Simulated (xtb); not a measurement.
Intended: F6Te, triplet, at a GFN2-xTB geometry (a higher spin typed on purpose: for a closed-shell molecule this is an excited state), GFN2-xTB run with xtb.

xtb was given this input:
```
$ xtb mol.xyz --gfn 2 --chrg 0 --uhf 2 --json

# file mol.xyz
8

F     0.13208014   -1.44202813   -1.51950360
Te   -0.18810848   -0.11260985    0.04188065
F     1.72147784   -0.00682176   -0.40601892
F     0.78251826   -1.50252317    1.23930254
F    -0.16714950    1.21704620   -1.36295986
F     0.47092639    1.15770093    1.34341240
F    -1.85300413    1.22726060    0.46379036
```

What the program printed (banner, timings and long lists left out):

```
########################################################################
[ERROR] Program stopped due to fatal error
-2- reading geometry input 'mol.xyz' failed
-1- Error: Atom number missmatch in xyz file
 --> mol.xyz:1:1
  |
1 | 8
  | ^ found 7 atoms in input
  |
########################################################################
```

Problem. What went wrong, and how is it mended?

Solution. The first line of the XYZ file counts one atom too many. The program stops before any SCF cycle: `-1- Error: Atom number missmatch in xyz file`. Mend: give the true count.
```diff
 # file mol.xyz
-8
+7
```
The mended run converges to -31.45500 Eh.
